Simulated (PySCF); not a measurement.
Isomers of C6H9ClO. Theory: TDDFT PBE0/def2-SVPD, vertical, gas phase, core orbitals frozen in the response in PySCF. Geometries: GFN2-xTB; one conformer of each isolated species. Triplets are in the Tamm–Dancoff approximation.

A. `CC1(C)C[C@@H]1C(=O)Cl`
B. `Cl[C@@H]1CC[C@@H]2O[C@@H]2C1`
C. `ClC[C@@H]1CC[C@H]2O[C@@H]12`
D. `CC(C)/C=C\C(=O)Cl`

Lowest singlet levels (six at most, fewer where fewer were computed) with oscillator strengths:

1. 7.15 eV (f 0.011); 7.34 eV (f 0.003); 7.46 eV (f 0.014); 7.54 eV (f 0.006); 7.90 eV (f 0.011); 7.96 eV (f 0.008); T1 6.63 eV
2. 7.14 eV (f 0.011); 7.31 eV (f 0.002); 7.54 eV (f 0.016); 7.80 eV (f 0.005); 8.01 eV (f 0.018); 8.04 eV (f 0.004); T1 6.62 eV
3. 4.30 eV (f 0.001); 5.49 eV (f 0.105); 5.61 eV (f 0.331); 5.99 eV (f 0.008); 6.43 eV (f 0.003); 6.45 eV (f 0.004); T1 3.53 eV
4. 5.17 eV (f 0.002); 6.07 eV (f 0.017); 6.57 eV (f 0.236); 6.84 eV (f 0.024); 6.98 eV (f 0.059); 7.71 eV (f 0.004); T1 4.68 eV

Question: Match each spectrum to its molecule.

Answer: 1 = C, 2 = B, 3 = D, 4 = A.
- A: S1 at 5.17 eV, HOMO→LUMO (73%), HOMO-1→LUMO (20%); Löwdin shares by element: HOMO oxygen 36%, carbon 21% or more, chlorine 18% (atoms not listed hold the other 24%); LUMO carbon 44% or more, oxygen 28%, chlorine 12% (atoms not listed hold the other 16%); HOMO -8.33 and LUMO -1.10 eV.
- B: S1 at 7.14 eV, HOMO→LUMO (79%); Löwdin shares by element: HOMO oxygen 47%, chlorine 16%, carbon 14% or more (atoms not listed hold the other 23%); LUMO chlorine 26%, carbon 18% or more, hydrogen 6% or more (atoms not listed hold the other 49%); HOMO -7.97 and LUMO 0.36 eV.
- C: S1 at 7.15 eV, HOMO→LUMO (82%); Löwdin shares by element: HOMO oxygen 52%, carbon 27% or more (atoms not listed hold the other 21%); LUMO chlorine 40%, carbon 18% or more, hydrogen 14% or more (atoms not listed hold the other 28%); HOMO -7.89 and LUMO 0.36 eV.
- D: S1 at 4.30 eV, HOMO→LUMO (73%), HOMO-1→LUMO (24%); Löwdin shares by element: HOMO oxygen 38%, carbon 22% or more, chlorine 21% (atoms not listed hold the other 20%); LUMO carbon 62% or more, oxygen 18% (atoms not listed hold the other 20%); HOMO -8.27 and LUMO -2.21 eV.
B and C have S1 within 0.01 eV of each other; their strongest listed levels stand at 8.01 eV (f 0.018) and 7.46 eV (f 0.014).

Time and hardware: 4 timed runs behind this (TDDFT PBE0/def2-SVPD; inputs of 17 atoms) took 40 s to 2.1 min of wall time each, on one thread of various AMD EPYC and Arm Neoverse processors (where recorded). Some hosts were shared with other jobs, which can slow a run.
